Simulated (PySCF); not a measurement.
Isomers of C6H6F3N.

All values: PBE0/def2-SVPD (PySCF) at GFN2-xTB geometries, gas phase, one conformer each. Core orbitals are frozen in the response; Δα² is half the sum of the squared differences of the principal polarisabilities.

Question: Rank by HOMO–LUMO gap, highest first.
A. `[CH:1]#[C:2][C@H:3]([NH:4][CH3:5])[C:6]([F:7])=[C:8]([F:9])[F:10]` with C2–C3–N4–C5 69°, C2–C3–C6–F7 -117°
B. `[CH2:1]=[C:2]([CH2:3][CH2:4][C:5]#[N:6])[C:7]([F:8])([F:9])[F:10]` with C1–C2–C3–C4 -89°, C2–C3–C4–C5 63°
C. `[CH:1]#[C:2][C@@H:3](/[CH:4]=[N:5]/[CH3:6])[C:7]([F:8])([F:9])[F:10]` with C2–C3–C4–N5 -120°
D. `[CH3:1]/[C:2](=[CH:3]\[C:4]([F:5])([F:6])[F:7])[CH2:8][C:9]#[N:10]` with C1–C2–C8–C9 -70°

Answer: B (7.65 eV), D (7.34 eV), A (7.05 eV), C (6.91 eV).

Question: Rank by HOMO energy, lowest first.
A. `[CH:1]#[C:2][C@@H:3](/[CH:4]=[N:5]/[CH3:6])[C:7]([F:8])([F:9])[F:10]` with C2–C3–C4–N5 -120°
B. `[CH3:1]/[C:2](=[CH:3]\[C:4]([F:5])([F:6])[F:7])[CH2:8][C:9]#[N:10]` with C1–C2–C8–C9 -70°
C. `[CH:1]#[C:2][C@H:3]([NH:4][CH3:5])[C:6]([F:7])=[C:8]([F:9])[F:10]` with C2–C3–N4–C5 69°, C2–C3–C6–F7 -117°

Answer: B (-8.64 eV), A (-7.72 eV), C (-7.12 eV).

All values together:

| SMILES | μ (D) | HOMO (eV) | LUMO (eV) | α (Å³) | Δα (Å³) |
| --- | --- | --- | --- | --- | --- |
| C/C(=C\C(F)(F)F)CC#N | 3.45 | -8.64 | -1.31 | 11.37 | 4.19 |
| C=C(CCC#N)C(F)(F)F | 2.69 | -8.69 | -1.04 | 11.03 | 3.14 |
| C#C[C@@H](/C=N/C)C(F)(F)F | 2.40 | -7.72 | -0.80 | 12.05 | 5.27 |
| C#C[C@H](NC)C(F)=C(F)F | 2.42 | -7.12 | -0.07 | 11.82 | 2.57 |

Conformers: `[CH3:1]/[C:2](=[CH:3]\[C:4]([F:5])([F:6])[F:7])[CH2:8][C:9]#[N:10]` with C1–C2–C8–C9 -70°; `[CH2:1]=[C:2]([CH2:3][CH2:4][C:5]#[N:6])[C:7]([F:8])([F:9])[F:10]` with C1–C2–C3–C4 -89°, C2–C3–C4–C5 63°; `[CH:1]#[C:2][C@@H:3](/[CH:4]=[N:5]/[CH3:6])[C:7]([F:8])([F:9])[F:10]` with C2–C3–C4–N5 -120°; `[CH:1]#[C:2][C@H:3]([NH:4][CH3:5])[C:6]([F:7])=[C:8]([F:9])[F:10]` with C2–C3–N4–C5 69°, C2–C3–C6–F7 -117°.

Run times: 4 timed runs behind this (TDDFT PBE0/def2-SVPD; inputs of 16 atoms) took 29 to 57 s of wall time each, on one thread of various AMD EPYC and Arm Neoverse processors. The hosts were shared with other jobs, which can slow a run.
